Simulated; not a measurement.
C2H9ClGaN, singlet, geometry from GFN2-xTB (such geometries of metal compounds can be far from the true shape); the program with CAM-B3LYP/def2-TZVPD.

The program was given this input:
Input:
```yaml
crystal:
  periodic: [false, false, false]
  atoms:
    - {symbol: Ga, position_ang: [0.80506109, 0.33467747, 0.38887925]}
    - {symbol: H, position_ang: [0.86208383, 0.25856526, 1.94204936]}
    - {symbol: H, position_ang: [2.10494615, -0.02420454, -0.38757715]}
    - {symbol: Cl, position_ang: [-0.39390045, 1.82446551, -0.43160042]}
    - {symbol: C, position_ang: [-0.44931951, -1.73175947, -1.41223206]}
    - {symbol: N, position_ang: [-0.30147576, -1.49443312, 0.02055595]}
    - {symbol: C, position_ang: [-1.58477966, -1.47342528, 0.71607936]}
    - {symbol: H, position_ang: [-0.93439914, -2.69006084, -1.62237903]}
    - {symbol: H, position_ang: [-1.04504993, -0.92404972, -1.84095104]}
    - {symbol: H, position_ang: [0.53773425, -1.71219980, -1.87887903]}
    - {symbol: H, position_ang: [0.25692888, -2.25568753, 0.41086738]}
    - {symbol: H, position_ang: [-2.12543186, -2.41908305, 0.61009784]}
    - {symbol: H, position_ang: [-2.19106667, -0.66331374, 0.30714769]}
    - {symbol: H, position_ang: [-1.41140645, -1.26874109, 1.77459871]}
basis:
  gaussian:
    orbitals: def2-TZVPD
hamiltonian:
  xc: cam_b3lyp
```

Predict the main parts of the log of this run.


```
Functional definition: CAM-B3LYP
1692 factors; their error is unknown
697 factors; integrals over basis functions are off by at most 3.4e-5 eV
mean field evaluation 1: about -68611.1878 eV, gradient 5.4e1 eV
mean field evaluation 2: about -68611.1629 eV, gradient 5.7e1 eV
mean field evaluation 4: about -68616.6253 eV, gradient 2.2e0 eV
mean field evaluation 8: about -68616.6333 eV, gradient 8.5e-2 eV
mean field evaluation 16: about -68616.7488 eV, gradient 9.7e-5 eV
mean field -68616.74884293 eV, -2521.6190098750 hartree, gradient 2.9e-5 eV, S^2 0.000000; 0 other end points of the search recorded, 0 dependent functions left out
reference -68616.74901165 eV, -2521.6190160752 hartree; 38, 38 occupied and 254, 254 virtual orbitals, 1692 factors
Total energy: -68616.74901165 eV, -2521.6190160752 hartree
```
